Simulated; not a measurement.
`BB(C)Cl` + silanol → `CB(Cl)[SiH2]O` + BH₃  (formal exchange of groups at a B–B bond)

Program: an electronic-structure code. Geometries: PBE0-D4/def2-TZVP. ΔE: electronic, gas phase. CCSD(T)/CBS is the MP2 limit (def2-TZVPP, def2-QZVPP) plus CCSD(T) − MP2 in def2-TZVPP, frozen cores. This one scheme is used for every species. DFT in def2-TZVPP. Each species was taken in one conformer, which may not be the lowest.

```csv
species,ωB97X-V energy (Eh)
`BB(C)Cl`,-550.97434
`O[SiH3]`,-367.12562
`CB(Cl)[SiH2]O`,-891.48792
BH₃,-26.60584
```

Problem. Work out ΔE.

Solution. ΔE = (-891.48792) + (-26.60584) − (-550.97434) − (-367.12562) = 0.00620 Eh = +3.9 kcal/mol. CCSD(T)/CBS gives +3.6 kcal/mol.

Largest T1 diagnostic among the species: 0.012.

In def2-TZVPP, CCSD(T) changes the Hartree–Fock value by −1.5 kcal/mol (the triples alone add −0.3 kcal/mol) and MP2 changes it by −1.5 kcal/mol. The D4 term adds −1.3 kcal/mol with B3LYP and −0.8 kcal/mol with PBE0; it sums over pairs of atoms, weighted by their polarisabilities, and B3LYP, whose exchange is more repulsive, gets the larger term.

B3LYP here is the variant with VWN-RPA as its local correlation; programs differ in this.

Wall times of runs on species here (4 to 11 atoms): PBE0-D4/def2-TZVPP single point (4 runs), 0.45 to 3.3 s each; CCSD(T)/def2-TZVPP single point (4 runs), 0.85 s to 2.2 min each. They ran on 2 to 4 threads of Arm Neoverse V1 or Arm Neoverse V2 (where recorded). Some hosts were shared with other jobs. The program was a development build.
